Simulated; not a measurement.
Excited configurations of Db I: one electron is placed in a higher orbital outside [Rn] 5f14 6d2 7s2. The ground configuration is [Rn] 5f14 6d3 7s2. All-electron calculation, scalar-relativistic Kohn-Sham, r2SCAN, spin-unpolarised, spherical densities, finite nucleus; meta-GGA in the generalised Kohn-Sham scheme; Fermi nuclear charge, rms radius 5.96 fm (estimated from 0.836 A^(1/3) + 0.57 fm). Program: a radial shooting solver on a logarithmic mesh with Libxc functionals. Excitation = E - E(ground); binding = E(ion) - E, where the ion is the core of charge +1; n* = 1/sqrt(2 binding) in atomic units, and the quantum defect is n - n*.

outer orbital  excitation (eV)  binding (eV)     n*  quantum defect  eigenvalue (eV)  <r> (bohr)
6f                       5.757         0.845  4.013           1.987           -0.383       18.35
7p                       2.431         4.170  1.806           5.194           -2.068       4.640
7d                       5.202         1.399  3.118           3.882           -0.642       11.54
7f                       6.025         0.577  4.857           2.143           -0.322       31.17

The Delta-SCF ionisation energy is 6.602 eV (NIST Atomic Spectra Database: 6.8 eV, theoretical). Self-interaction in the functional shifts the binding energies and quantum defects, so they are the method's values and not measured ones. Spin polarisation and multiplet splitting are left out, so open shells lie too high by an amount that depends on their filling. Spin-orbit splitting is averaged out at the scalar-relativistic level.

Beside tabulated values, note that spin-unpolarised runs miss the spin-polarisation part of the exchange energy of open shells, and scalar-relativistic runs lack spin-orbit coupling.

Run times: 6 timed runs behind this needed 0.22 to 0.49 s of wall time each (median 0.24 s), on one thread (processor not recorded).
